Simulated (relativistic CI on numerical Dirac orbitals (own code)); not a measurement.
**Sensitivity of the levels of Rf LXXXIX to α and to the nuclear radius**

Method of calculation: Dirac-Coulomb-Breit CI, orbitals from a KLI potential per configuration, derivatives by finite differences, unscaled Slater integrals, QED left out (own radial code, finite nucleus).

CI space (outside the closed core [Ne]): 3s2 3p4, 3s2 3p3 3d, 3s 3p5, 3s2 3p2 3d2, 3p6, 3s 3p4 3d, 3p4 3d2, 3s 3p3 3d2. Levels of other configurations are missing.

With x = (α/α₀)² − 1 an excitation energy changes as ω = ω₀ + qx; K = 2q/ω₀ is the relative enhancement. Terms are leading LS components, so labels can repeat. The field-shift factor is F = δν/δ⟨r²⟩ for the transition from the lowest level.

Lowest level 3s2 3p4 3P_2.

| Level | ω₀ (cm⁻¹) | q (cm⁻¹) | F (GHz/fm²) |
| --- | --- | --- | --- |
| 3s2 3p4 1S_0 | 252988 | 27970 | 31.7 |
| 3s2 3p3 3d 3D°_2 | 2998924 | 336100 | 375 |
| 3s2 3p3 3d 3F°_3 | 3110559 | 328400 | 391 |
| 3s2 3p3 3d 3D°_1 | 3117471 | 351000 | 343 |
| 3s2 3p3 3d 3P°_0 | 3119472 | 366800 | 369 |
| 3s2 3p2 3d2 3F_2 | 6112572 | 699700 | 712 |
| 3s2 3p3 3d 3F°_4 | 6131026 | 3.566e+06 | 885 |
| 3s2 3p3 3d 3D°_2 | 6253364 | 3.607e+06 | 778 |
| 3s2 3p2 3d2 3P_0 | 6450652 | 749500 | 723 |
| 3s2 3p3 3d 3D°_3 | 6469038 | 3.608e+06 | 843 |
| 3s2 3p3 3d 3D°_1 | 6621895 | 3.632e+06 | 855 |
| 3s2 3p2 3d2 3F_3 | 9324511 | 3.957e+06 | 1170 |
| 3s2 3p2 3d2 3P_2 | 9462822 | 3.96e+06 | 1170 |
| 3s2 3p2 3d2 1G_4 | 9505488 | 3.929e+06 | 1190 |
| 3s2 3p2 3d2 3P_1 | 9543467 | 3.992e+06 | 1180 |
| 3s2 3p2 3d2 3F_4 | 12640567 | 7.209e+06 | 1630 |
| 3s2 3p2 3d2 3P_2 | 12772577 | 7.234e+06 | 1640 |
| 3s2 3p2 3d2 3P_0 | 13099238 | 7.257e+06 | 1630 |
| 3s2 3p4 3P_1 | 15737988 | 2.516e+07 | -26800 |
| 3s2 3p4 1D_2 | 15840678 | 2.513e+07 | -26900 |
| 3s 3p5 3P°_2 | 18439713 | 2.594e+07 | -123000 |
| 3s2 3p3 3d 5D°_1 | 18518447 | 2.555e+07 | -47800 |
| 3s2 3p3 3d 3F°_2 | 18599355 | 2.549e+07 | -35300 |

At this charge energies of transitions that change n are usually good to better than 1 %, and those within a shell (Δn = 0) to a few per cent.

Question: Which transition from the lowest level has the largest |K|?

Answer: 3s2 3p4 3P_1 at 15737988 cm⁻¹, K = 3.2.
